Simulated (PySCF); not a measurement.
The vertical singlet excitations below were computed for one of the candidates. Method used: TDDFT B3LYP/def2-SVPD, vertical, gas phase, core orbitals frozen in the response in PySCF. Geometries: GFN2-xTB, one conformer each.

| state | ν̃ (cm⁻¹) | f | main configurations (H = HOMO, L = LUMO) |
| --- | --- | --- | --- |
| S1 | 40350 | 0.018 | H-1→L (38%), H→L (33%), H→L+1 (20%) |
| S2 | 44520 | 0.171 | H→L (52%), H-1→L (30%), H→L+1 (11%) |
| S3 | 51100 | 0.0001 | H-2→L (97%) |
| S4 | 51720 | 0.467 | H→L+1 (61%), H-1→L (29%) |
| S5 | 53350 | 0.477 | H-1→L+1 (78%), H→L (10%) |
| S6 | 54580 | 0.0001 | H→L+2 (97%) |
| S7 | 56290 | 0.0021 | H-1→L+2 (54%), H→L+4 (32%) |
| S8 | 56750 | 0.0014 | H-1→L+2 (43%), H→L+4 (38%) |

Triplets computed (Tamm–Dancoff): 3.76, 4.27, 4.57 eV.

Question: Which candidate is it? All have the formula C8H7N.
A. `CC1=CC(C#N)=CC=C1`
B. `C#C/C=C/n1cccc1`
C. `C=C=CC1=CC=CC=N1`

Answer: A. Its S1, at 5.00 eV, is the highest among the candidates; the nearest of the others has S1 at 4.55 eV. S1 is HOMO-1→LUMO (38%), HOMO→LUMO (33%), HOMO→LUMO+1 (20%). Löwdin shares by element: HOMO carbon 66% or more (atoms not listed hold the other 34%); LUMO carbon 45% or more, nitrogen 12% (atoms not listed hold the other 43%). At the same level the other candidates give, for their lowest levels:
- `C#C/C=C/n1cccc1`: 4.28 eV (f 0.040); 4.61 eV (f 0.675); 5.22 eV (f 0.000); 5.63 eV (f 0.000); 5.96 eV (f 0.002); T1 3.00 eV; HOMO -6.17, LUMO -1.41 eV
- `C=C=Cc1ccccn1`: 4.55 eV (f 0.001); 4.92 eV (f 0.206); 4.94 eV (f 0.002); 5.03 eV (f 0.286); 5.21 eV (f 0.000); T1 3.37 eV; HOMO -6.60, LUMO -1.39 eV

Cost: 3 timed runs behind this (TDDFT B3LYP/def2-SVPD; inputs of 16 atoms) took 34 to 41 s of wall time each, on one thread (processor not recorded).
